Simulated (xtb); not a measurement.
BiCl2, charge +3, singlet, geometry from GFN2-xTB of the parent state (such geometries of metal compounds can be far from the true shape) (a state made from the parent by changing its charge); xtb with GFN2-xTB.

The xtb input:
```
$ xtb mol.xyz --gfn 2 --chrg 3 --uhf 0 --json

# file mol.xyz
3

Bi     0.31097613    -0.02872197     0.36220955
Cl     0.55868221     0.40037284    -1.98945602
Cl    -2.07697743    -0.26014204     0.22102113
```

Output, abridged:

```
   ID    Z sym.   atoms
    1   83 Bi     1
    2   17 Cl     2, 3

           -------------------------------------------------
          |                Calculation Setup                |
           -------------------------------------------------

           -------------------------------------------------
          |                 G F N 2 - x T B                 |
           -------------------------------------------------

          ...................................................
          :                      SETUP                      :
          :.................................................:
          :  # basis functions                  24          :
          :  # atomic orbitals                  22          :
          :  # shells                            8          :
          :  # electrons                        16          :
          :  max. iterations                   250          :
          :  Hamiltonian                  GFN2-xTB          :
          :  restarted?                      false          :
          :  GBSA solvation                  false          :
          :  PC potential                    false          :
          :  electronic temp.          300.0000000     K    :
          :  accuracy                    1.0000000          :
          :  -> integral cutoff          0.2500000E+02      :
          :  -> integral neglect         0.1000000E-07      :
          :  -> SCF convergence          0.1000000E-05 Eh   :
          :  -> wf. convergence          0.1000000E-03 e    :
          :  Broyden damping             0.4000000          :
          :  net charge                          3          :
          :  unpaired electrons                  0          :
          ...................................................

 iter      E             dE          RMSdq      gap      omega  full diag
   1     -6.0666733 -0.606667E+01  0.313E+01    0.03       0.0  T
   2     -8.8690530 -0.280238E+01  0.230E+01    0.82       1.0  T
   3     -9.2190904 -0.350037E+00  0.181E+01    0.17       1.0  T
   4     -9.2298114 -0.107210E-01  0.162E+01    0.14       1.0  T
   5     -9.2738173 -0.440059E-01  0.607E+00    0.00       1.0  T
   6     -9.2737170  0.100312E-03  0.767E+00    0.01       1.0  T
   7     -9.0185667  0.255150E+00  0.141E+01    0.14       1.0  T
   8     -9.2344480 -0.215881E+00  0.115E+01    0.11       1.0  T
   9     -9.2191807  0.152673E-01  0.735E+00    0.08       1.0  T
  10     -9.2177358  0.144495E-02  0.762E+00    0.08       1.0  T
  11     -9.1346949  0.830408E-01  0.125E+01    0.14       1.0  T
  12     -9.1272277  0.746723E-02  0.120E+01    0.13       1.0  T
  13     -9.1650696 -0.378419E-01  0.103E+01    0.11       1.0  T
  14     -9.1893919 -0.243223E-01  0.881E+00    0.09       1.0  T
  15     -9.1610151  0.283767E-01  0.101E+01    0.10       1.0  T
  16     -9.2765497 -0.115535E+00  0.164E+00    0.03       1.0  T
  17     -9.2604999  0.160497E-01  0.397E+00    0.04       1.0  T
  18     -9.2505985  0.990144E-02  0.495E+00    0.04       1.0  T
  19     -9.2513818 -0.783321E-03  0.491E+00    0.04       1.0  T
  20     -9.2749484 -0.235666E-01  0.223E+00    0.04       1.0  T
  21     -9.2786781 -0.372966E-02  0.759E-01    0.03       1.0  T
  22     -9.2786642  0.138916E-04  0.303E-01    0.03       1.0  T
  23     -9.2786571  0.703722E-05  0.247E-01    0.03       1.0  T
  24     -9.2786861 -0.290138E-04  0.158E-01    0.03       1.0  T
  25     -9.2786534  0.327799E-04  0.217E-01    0.03       1.0  T
  26     -9.2786981 -0.447537E-04  0.803E-02    0.03       1.0  T
  27     -9.2786991 -0.972609E-06  0.481E-02    0.03       1.2  T
  28     -9.2787002 -0.112453E-05  0.178E-02    0.03       3.2  T
  29     -9.2787003 -0.556435E-07  0.114E-02    0.03       5.0  T
  30     -9.2787003 -0.351579E-07  0.774E-03    0.03       7.5  T
  31     -9.2787002  0.644643E-07  0.772E-03    0.03       7.5  T
  32     -9.2787003 -0.672836E-07  0.125E-03    0.03      46.3  T
  33     -9.2787003  0.176248E-09  0.731E-04    0.03      79.0  T
  34     -9.2787003 -0.146871E-09  0.359E-04    0.03     160.9  T

   *** convergence criteria satisfied after 34 iterations ***

         :::::::::::::::::::::::::::::::::::::::::::::::::::::
         ::                     SUMMARY                     ::
         :::::::::::::::::::::::::::::::::::::::::::::::::::::
         :: total energy              -9.276227189468 Eh    ::
         :: gradient norm              0.083935709439 Eh/a0 ::
         :: HOMO-LUMO gap              0.029706678053 eV    ::
         ::.................................................::
         :: SCC energy                -9.278700242349 Eh    ::
         :: -> isotropic ES            1.124880092820 Eh    ::
         :: -> anisotropic ES         -0.024252751900 Eh    ::
         :: -> anisotropic XC         -0.003510751469 Eh    ::
         :: -> dispersion             -0.002121411633 Eh    ::
         :: repulsion energy           0.002473052881 Eh    ::
         :: add. restraining           0.000000000000 Eh    ::
         :: total charge               3.000000000508 e     ::
         :::::::::::::::::::::::::::::::::::::::::::::::::::::

           -------------------------------------------------
          |                Property Printout                |
           -------------------------------------------------

    * Orbital Energies and Occupations

         #    Occupation            Energy/Eh            Energy/eV
      -------------------------------------------------------------
         1        2.0000           -2.0364342             -55.4142
         2        2.0000           -1.6659451             -45.3327
         3        2.0000           -1.6532662             -44.9877
         4        2.0000           -1.1862836             -32.2804
         5        2.0000           -1.1717862             -31.8859
         6        2.0000           -1.1614144             -31.6037
         7        1.5694           -1.1431759             -31.1074
         8        1.4809           -1.1429433             -31.1011 (HOMO)
         9        0.9497           -1.1418516             -31.0714 (LUMO)
        10                         -1.0429847             -28.3811
        11                         -0.8703890             -23.6845
        12                         -0.8582119             -23.3531
        13                         -0.6632479             -18.0479
        14                         -0.6615034             -18.0004
        15                         -0.6612965             -17.9948
        16                         -0.6586068             -17.9216
        17                         -0.6585420             -17.9198
        18                         -0.6585268             -17.9194
        19                         -0.6584863             -17.9183
       ...                                ...                  ...
        22                         -0.6274119             -17.0727
      -------------------------------------------------------------
                  HL-Gap            0.0010917 Eh            0.0297 eV
             Fermi-level           -1.1419473 Eh          -31.0740 eV

     #   Z          covCN         q      C6AA      α(0)
     1  83 Bi       1.634     1.638   441.762    41.424
     2  17 Cl       0.817     0.681    80.981    13.766
     3  17 Cl       0.817     0.681    80.981    13.766

 Mol. C6AA /au·bohr⁶  :       1505.467408
 Mol. C8AA /au·bohr⁸  :     130592.171261
 Mol. α(0) /au        :         68.956558

Wiberg/Mayer (AO) data.
largest (>0.10) Wiberg bond orders for each atom

 ---------------------------------------------------------------------------
     #   Z sym  total        # sym  WBO       # sym  WBO       # sym  WBO
 ---------------------------------------------------------------------------
     1  83 Bi   2.036 --     2 Cl   1.018     3 Cl   1.018
     2  17 Cl   1.137 --     1 Bi   1.018     3 Cl   0.119
     3  17 Cl   1.137 --     1 Bi   1.018     2 Cl   0.119
 ---------------------------------------------------------------------------

Topologies differ in total number of bonds
Writing topology from bond orders to xtbtopo.mol

molecular dipole:
                 x           y           z       tot (Debye)
 q only:       -0.992       0.092      -1.155
   full:       -0.894       0.083      -1.041       3.495
molecular quadrupole (traceless):
                xx          xy          yy          xz          yz          zz
 q only:        6.281       2.709     -10.605      -4.741      -3.207       4.324
  q+dip:        7.956       3.438     -13.418      -6.057      -4.062       5.462
   full:        7.550       3.258     -12.744      -5.710      -3.855       5.195

           -------------------------------------------------
          | TOTAL ENERGY               -9.276227189468 Eh   |
          | GRADIENT NORM               0.083935709439 Eh/α |
          | HOMO-LUMO GAP               0.029706678053 eV   |
           -------------------------------------------------

normal termination of xtb
```
